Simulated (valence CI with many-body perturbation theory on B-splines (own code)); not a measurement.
## Md87+: electric-dipole lines

Level of theory: configuration interaction combined with many-body perturbation theory (CI+MBPT): four valence electrons over a frozen Dirac-Fock core [Ne], a basis of 11 s, 11 p, 10 d, 8 f, 5 g, 2 h functions for each j, with the one-electron correlation potential Σ1 (screened to all orders), the two-electron term Σ2, the three-electron term Σ3, Breit, model QED; selected single and double excitations, second order for the rest, scaled by the run's own slope (own B-spline code, finite nucleus).

The last digits are not significant, and no measured levels were compared; by estimate large intervals hold to a few tenths of a per cent, small ones and those within an open d or f shell to about a per cent. Among the levels kept, up to 630 cm⁻¹ of a level comes from second order outside the variational space, and about a tenth of that is noise between levels of different J, which matters for small intervals.

Lines 101 to 150 of 520 in falling wavelength, among levels below 6296.3 eV, chosen from the strongest by gf and those to the six lowest levels. Wavelengths and rates use the calculated energies. Electric multipoles are in the length gauge, E1 and E2 with the static RPA response of the core. Weak lines are less certain than strong ones. Lines between different terms over intervals too small for the method are left out, as are lines whose strength nearly cancels. Where a level lies close to another of its J and parity, the split of strength between their lines is uncertain. The highest levels of a list are the least certain.

Levels are named by their leading jj configuration (3d3/2^4 stands for four electrons in 3d with j = 3/2), which in mixed levels can hold well under half, so a name can repeat and another be missing. Letters in brackets count levels of one name in rising energy.

| λ vac (Å) | Upper | Lower | A (s⁻¹) | S (a.u.) |
| --- | --- | --- | --- | --- |
| 18.11 | (3s 3p3/2^2 3d5/2) J=1 [b] | (3s 3p3/2^3) J=1 | 1.91e+12 | 1.68e-02 |
| 18.09 | (3s^2 3p1/2 3d5/2) J=2 | (3s^2 3p1/2 3p3/2) J=2 | 2.10e+11 | 3.07e-03 |
| 18.08 | (3s 3p1/2 3d3/2 3d5/2) J=3 [d] | (3s 3p1/2 3p3/2 3d3/2) J=2 [d] | 8.55e+11 | 1.75e-02 |
| 18.07 | (3p1/2^2 3p3/2 3d5/2) J=2 | (3p1/2^2 3p3/2^2) J=2 | 7.04e+11 | 1.03e-02 |
| 18.04 | (3s^2 3d5/2^2) J=2 | (3s^2 3p3/2 3d5/2) J=3 | 4.53e+11 | 6.56e-03 |
| 18.03 | (3s 3p1/2 3p3/2 3d5/2) J=3 [b] | (3s 3p1/2 3p3/2^2) J=3 | 1.12e+12 | 2.26e-02 |
| 18.01 | (3p1/2^2 3p3/2 3d5/2) J=4 | (3s 3p1/2 3p3/2 3d3/2) J=3 [a] | 4.60e+11 | 1.19e-02 |
| 18.00 | (3s 3p1/2^2 3d5/2) J=2 | (3s 3p1/2^2 3p3/2) J=1 | 9.96e+11 | 1.43e-02 |
| 18.00 | (3s 3p1/2 3p3/2 3d5/2) J=2 [a] | (3s 3p1/2 3p3/2^2) J=2 [a] | 1.04e+12 | 1.50e-02 |
| 17.99 | (3s^2 3p1/2 3d5/2) J=3 | (3s^2 3p1/2 3p3/2) J=2 | 1.44e+12 | 2.90e-02 |
| 17.98 | (3s 3p1/2 3d3/2 3d5/2) J=3 [c] | (3s 3p1/2 3p3/2 3d3/2) J=2 [c] | 1.51e+12 | 3.02e-02 |
| 17.96 | (3s 3p1/2 3d5/2^2) J=4 [b] | (3s 3p1/2 3p3/2 3d5/2) J=4 [c] | 6.27e+11 | 1.61e-02 |
| 17.94 | (3s 3p1/2 3d3/2 3d5/2) J=1 [c] | (3s^2 3d3/2^2) J=0 [a] | 5.83e+11 | 4.98e-03 |
| 17.93 | (3p1/2^2 3d3/2 3d5/2) J=2 | (3p1/2^2 3p3/2 3d3/2) J=1 | 7.26e+11 | 1.03e-02 |
| 17.92 | (3s 3p1/2 3d5/2^2) J=1 [b] | (3s 3p1/2 3p3/2 3d5/2) J=2 [d] | 1.13e+12 | 9.65e-03 |
| 17.90 | (3s^2 3d3/2 3d5/2) J=2 | (3s^2 3p3/2 3d3/2) J=2 | 6.39e+11 | 9.05e-03 |
| 17.88 | (3s 3p1/2 3d5/2^2) J=4 [b] | (3s 3p1/2 3p3/2 3d5/2) J=3 [c] | 2.78e+11 | 7.06e-03 |
| 17.87 | (3s 3p1/2 3d3/2 3d5/2) J=2 [b] | (3s 3p1/2 3p3/2 3d3/2) J=2 [b] | 7.70e+11 | 1.08e-02 |
| 17.86 | (3s 3p1/2 3p3/2 3d5/2) J=2 [d] | (3s 3p1/2 3p3/2^2) J=1 [b] | 1.85e+12 | 2.60e-02 |
| 17.85 | (3s 3p1/2 3p3/2 3d5/2) J=4 [b] | (3s 3p1/2 3p3/2^2) J=3 | 9.38e+11 | 2.37e-02 |
| 17.84 | (3s^2 3p3/2 3d5/2) J=1 | (3s^2 3p3/2^2) J=0 | 1.68e+12 | 1.41e-02 |
| 17.82 | (3s^2 3d3/2 3d5/2) J=2 | (3s^2 3p3/2 3d3/2) J=1 | 1.16e+12 | 1.62e-02 |
| 17.81 | (3p1/2^2 3p3/2 3d5/2) J=1 | (3p1/2^2 3p3/2^2) J=0 | 8.41e+11 | 7.03e-03 |
| 17.80 | (3s 3p1/2 3d3/2 3d5/2) J=2 [c] | (3s 3p1/2 3p3/2 3d3/2) J=1 [c] | 3.44e+11 | 4.78e-03 |
| 17.80 | (3s 3p1/2 3d5/2^2) J=3 [b] | (3s 3p1/2 3p3/2 3d5/2) J=3 [c] | 4.04e+11 | 7.86e-03 |
| 17.79 | (3s 3p1/2 3d5/2^2) J=2 [b] | (3s 3p1/2 3p3/2 3d5/2) J=1 [b] | 3.44e+11 | 4.78e-03 |
| 17.79 | (3s 3p3/2^2 3d5/2) J=2 [a] | (3s 3p3/2^3) J=2 | 2.15e+12 | 2.99e-02 |
| 17.79 | (3s 3p1/2 3d3/2 3d5/2) J=2 [a] | (3s 3p1/2 3p3/2 3d3/2) J=1 [a] | 8.06e+11 | 1.12e-02 |
| 17.78 | (3s^2 3p1/2 3d5/2) J=2 | (3s^2 3p1/2 3p3/2) J=1 | 1.58e+12 | 2.18e-02 |
| 17.77 | (3s 3p3/2^2 3d5/2) J=3 [b] | (3s 3p3/2^3) J=2 | 4.47e+11 | 8.67e-03 |
| 17.77 | (3s 3p1/2 3d5/2^2) J=3 [a] | (3s 3p1/2 3p3/2 3d5/2) J=2 [b] | 3.58e+11 | 6.94e-03 |
| 17.75 | (3s 3p1/2^2 3d5/2) J=3 | (3s 3p1/2^2 3p3/2) J=2 | 1.36e+12 | 2.62e-02 |
| 17.74 | (3s 3p1/2 3p3/2 3d5/2) J=2 [c] | (3s 3p1/2 3p3/2^2) J=1 [a] | 1.59e+12 | 2.19e-02 |
| 17.71 | (3s 3p1/2 3p3/2 3d5/2) J=2 [b] | (3s 3p1/2 3p3/2^2) J=3 | 3.45e+11 | 4.73e-03 |
| 17.69 | (3p1/2^2 3d3/2 3d5/2) J=1 | (3p1/2^2 3p3/2 3d3/2) J=1 | 5.85e+11 | 4.80e-03 |
| 17.69 | (3p1/2^2 3p3/2 3d5/2) J=3 | (3p1/2^2 3p3/2^2) J=2 | 1.74e+12 | 3.32e-02 |
| 17.69 | (3s 3p1/2 3d3/2 3d5/2) J=3 [a] | (3s 3p1/2 3p3/2 3d3/2) J=2 [a] | 1.31e+12 | 2.50e-02 |
| 17.68 | (3s 3p1/2 3d3/2 3d5/2) J=5 | (3s 3p1/2 3p3/2 3d3/2) J=4 | 1.46e+12 | 4.37e-02 |
| 17.68 | (3s 3p1/2 3p3/2 3d5/2) J=1 [c] | (3s 3p1/2 3p3/2^2) J=1 [a] | 1.09e+12 | 8.90e-03 |
| 17.67 | (3s 3p1/2 3d3/2 3d5/2) J=2 [c] | (3s 3p1/2 3p3/2 3d3/2) J=1 [b] | 8.85e+11 | 1.21e-02 |
| 17.67 | (3s 3p1/2 3d5/2^2) J=0 | (3s 3p1/2 3p3/2 3d5/2) J=1 [b] | 1.83e+12 | 4.98e-03 |
| 17.67 | (3s 3p1/2 3d3/2 3d5/2) J=4 [a] | (3s 3p1/2 3p3/2 3d3/2) J=3 [a] | 8.29e+11 | 2.03e-02 |
| 17.67 | (3s 3p1/2 3d5/2^2) J=2 [a] | (3s 3p1/2 3p3/2 3d5/2) J=3 [a] | 4.44e+11 | 6.04e-03 |
| 17.66 | (3s 3p1/2 3p3/2 3d5/2) J=3 [a] | (3s 3p1/2 3p3/2^2) J=2 [a] | 2.10e+12 | 4.00e-02 |
| 17.66 | (3s^2 3d3/2 3d5/2) J=1 | (3s^2 3p3/2 3d3/2) J=1 | 7.96e+11 | 6.49e-03 |
| 17.66 | (3s 3p3/2^2 3d5/2) J=2 [c] | (3s 3p3/2^3) J=1 | 3.06e+12 | 4.16e-02 |
| 17.65 | (3s^2 3d3/2 3d5/2) J=1 | (3s^2 3p3/2 3d3/2) J=0 | 8.63e+11 | 7.03e-03 |
| 17.61 | (3s 3p1/2 3p3/2 3d5/2) J=2 [c] | (3s 3p1/2 3p3/2^2) J=2 [b] | 5.57e+11 | 7.50e-03 |
| 17.60 | (3s 3p1/2 3p3/2 3d5/2) J=1 [b] | (3s 3p1/2 3p3/2^2) J=0 | 9.84e+11 | 7.94e-03 |
| 17.60 | (3p1/2^2 3d3/2 3d5/2) J=4 | (3s 3p1/2 3d3/2^2) J=3 | 5.25e+11 | 1.27e-02 |

Cost: the run behind this took 2.1 min (wall time) on one thread of Arm Neoverse V1. The host was shared with other jobs, which can slow a run.
